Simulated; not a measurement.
The numbers below are computed, except where a source is named.
Neutral darmstadtium, configuration [Rn] 5f14 6d9 7s1 (a chosen configuration; the ground configuration is not known).

Code: a radial shooting solver on a logarithmic mesh with Libxc functionals. Model: Dirac Kohn-Sham, OLYP, spin-unpolarised, spherical densities, point nucleus; open shells fill j = l - 1/2 first.

Energy parts (eV):
part                       energy
total                 -1230164.31
kinetic                1757735.16
electron-nucleus      -3410287.29
Hartree                 441260.04
exchange-correlation    -18872.22

Orbitals (lengths in bohr, moments of r in powers of bohr; r(90%) holds 90 % of the orbital's charge):
orbital  occ.  eigenvalue (eV)       <r^4>      <r>      <r^2>  r(90%)  small-component weight
1s1/2       2        -183470.1   6.853e-08  0.01008  0.0001481  0.0192                1.99e-01
2s1/2       2        -36960.87   8.341e-06  0.04145   0.002116  0.0669                4.89e-02
2p1/2       2        -35771.56   4.461e-06  0.03248   0.001385  0.0568                4.90e-02
2p3/2       4        -25941.60  0.00001274  0.04556   0.002537  0.0743                3.74e-02
3s1/2       2        -9840.098   0.0003010   0.1098    0.01398   0.163                1.71e-02
3p1/2       2        -9314.953   0.0002468   0.1020    0.01231   0.156                1.71e-02
3p3/2       4        -6946.262   0.0005258   0.1253    0.01831   0.188                1.36e-02
3d3/2       4        -6205.933   0.0003174   0.1069    0.01342   0.166                1.35e-02
3d5/2       6        -5793.915   0.0003849   0.1132    0.01494   0.175                1.28e-02
4s1/2       2        -2774.277    0.005691   0.2358    0.06305   0.338                6.62e-03
4p1/2       2        -2529.201    0.005562   0.2321    0.06161   0.337                6.51e-03
4p3/2       4        -1859.046     0.01068   0.2750    0.08598   0.396                5.17e-03
4d3/2       4        -1501.069     0.01019   0.2666    0.08186   0.394                4.95e-03
4d5/2       6        -1391.309     0.01193   0.2780    0.08883   0.409                4.67e-03
4f5/2       6        -920.5076    0.009928   0.2575    0.07660   0.392                4.32e-03
4f7/2       8        -888.4404     0.01069   0.2629    0.07967   0.400                4.20e-03
5s1/2       2        -700.7003     0.08403   0.4686     0.2459   0.660                2.48e-03
5p1/2       2        -594.5476     0.09343   0.4783     0.2574   0.679                2.35e-03
5p3/2       4        -405.5001      0.1796   0.5638     0.3569   0.799                1.82e-03
5d3/2       4        -257.5447      0.2436   0.5992     0.4071   0.864                1.58e-03
5d5/2       6        -230.6542      0.2891   0.6253     0.4432   0.902                1.47e-03
5f5/2       6         -58.0151      0.7191   0.7438     0.6467    1.13                1.03e-03
5f7/2       8         -52.6346      0.8014   0.7624     0.6802    1.16                9.85e-04
6s1/2       2        -118.4534       1.573   0.9731      1.056    1.37                7.06e-04
6p1/2       2         -82.0409       2.208    1.050      1.235    1.50                6.05e-04
6p3/2       4         -45.1592       5.312    1.298      1.892    1.86                3.99e-04
6d3/2       4          -7.0681       30.02    1.830      3.955    2.81                2.01e-04
6d5/2       5          -4.6298       51.18    2.026      4.940    3.17                1.65e-04
7s1/2       1          -7.8376       105.1    2.640      7.977    3.92                9.14e-05
7p1/2       0          -2.0879       660.7    3.909      18.37    6.27                3.97e-05

The highest occupied level is 6d5/2 at -4.630 eV. Summed over all electrons, <r^2> = 79.53 bohr^2, which gives a Langevin (diamagnetic) susceptibility term of -63 x 10^-6 cm^3/mol. The density falls to 0.001 e/bohr^3 at r = 4.43 bohr.

Time and hardware: the run behind this took 0.24 s (wall time) on one thread (processor not recorded).
